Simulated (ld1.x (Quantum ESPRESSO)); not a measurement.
Building the TM potential for chromium (Cr) (PBE, scalar-relativistic).

```
Element                 : chromium (Cr)
Generator               : ld1.x (Quantum ESPRESSO) 7.5
Type                    : norm-conserving Troullier–Martins (Kleinman–Bylander form)
Functional              : PBE
Relativity              : scalar-relativistic
Frozen core             : [Ar]
Valence charge          : 6
Reference configuration : 3d5 4s0.5 4p0 (charge +0.5)
Partial waves           : 4p (bound, empty): rc 3.10 bohr; 3d (bound): rc 1.65 bohr; 4s (bound): rc 2.05 bohr
Local potential         : the s channel
Core correction         : a·sin(br)/r model core, default radius (core density twice the valence density)
```

All-electron outer shells of the reference configuration (PBE, scalar-relativistic, ld1.x):

| shell | level (eV) | outermost node (bohr) | outermost maximum (bohr) |
| --- | --- | --- | --- |
| 3p | -48.75 | 0.33 | 0.80 |
| 4s | -6.86 | 1.12 | 2.68 |
| 3d | -6.21 | – | 0.84 |
| 4p | -3.36 | 1.24 | 3.52 |

Q: Is a potential produced?

A: No. ld1.x (Quantum ESPRESSO) 7.5 stopped with "run_pseudo: Errors in PS-KS equation": the pseudo-atom solver did not find the valence states with the expected number of nodes, which is the usual sign of a ghost state.

The run behind this lasted 0.31 s of wall time on one thread (processor not recorded).
